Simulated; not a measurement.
All-electron atom: the nickel ion Ni3+ in [Ne] 3s2 3p5 3d8 (not the ground configuration).

Method: scalar-relativistic Kohn-Sham, PBE, spin-unpolarised, spherical densities, finite nucleus; Fermi nuclear charge, rms radius 3.7757 fm; computed with a radial shooting solver on a logarithmic mesh with Libxc functionals.

Energy parts (eV):
part                      energy
total                 -41247.905
kinetic                41822.736
electron-nucleus      -98002.283
Hartree                16618.658
exchange-correlation   -1687.017

Orbitals (lengths in bohr, moments of r in powers of bohr; <r^-3> diverges for s and p1/2):
orbital  occ.  eigenvalue (eV)   <1/r>      <r>  <r^-3>
1s          2        -8257.907   28.09  0.05408       -
2s          2        -1024.028   6.074   0.2448       -
2p          6        -887.2592   5.961   0.2151   625.4
3s          2        -151.6481   1.931   0.7345       -
3p          5        -111.7655   1.791   0.7676   81.22
3d          8         -47.9205   1.463   0.8901   7.910
4s          0         -33.6859  0.6218    2.116       -
4p          0         -25.6083  0.5352    2.435   8.347

The highest occupied level is 3d at -47.921 eV. The density falls to 0.001 e/bohr^3 at r = 2.70 bohr.

Run on one thread of a shared host, so times are rough (Arm Neoverse V2): 0.08 s of CPU time, 0.08 s wall, 15 iterations on 2189 mesh points.
